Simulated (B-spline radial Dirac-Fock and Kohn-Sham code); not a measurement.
**Scattering functions of Bk⁴⁸⁺**

System: the Bk⁴⁸⁺ ion, configuration [Kr] 4d10 4f3.

Model: configuration-average Dirac-Fock orbitals. Program: a radial atomic solver. f₀ is the Fourier transform of the spherical electron density, S the Waller-Hartree incoherent function, and s = sin θ/λ. The electron scattering factor follows from the Mott-Bethe formula f_e = 0.023934 Å⁻¹·(Z − f₀)/s².

```tsv
s (Å⁻¹)	f₀	S	f_e (Å)
0	49.000	0.000	–
0.05	48.955	0.035	459.967
0.1	48.819	0.141	115.317
0.15	48.594	0.315	51.491
0.2	48.281	0.555	29.151
0.25	47.884	0.859	18.809
0.3	47.405	1.223	13.189
0.35	46.849	1.642	9.798
0.4	46.220	2.112	7.596
0.45	45.522	2.627	6.084
0.5	44.762	3.183	5.001
0.6	43.076	4.392	3.585
0.7	41.213	5.696	2.725
0.8	39.222	7.055	2.161
0.9	37.156	8.434	1.768
1	35.063	9.808	1.482
1.1	32.988	11.155	1.266
1.2	30.968	12.465	1.097
1.4	27.217	14.951	0.852
1.6	23.976	17.256	0.683
1.8	21.304	19.398	0.559
2	19.175	21.395	0.466
2.5	15.639	25.767	0.312
3	13.426	29.247	0.222
3.5	11.577	31.952	0.167
4	9.851	34.097	0.130
5	7.112	37.353	0.086
6	5.568	39.761	0.061
```

f₀ starts at the number of electrons, 49, and has fallen to half at s ≈ 1.57 Å⁻¹. The sum of ⟨r²⟩ over the electrons is 2.465 bohr². For an ion f_e diverges as s goes to zero, because of the net charge.

Values without a named source are computed, but for edge energies of neutral atoms, which are taken from tables.
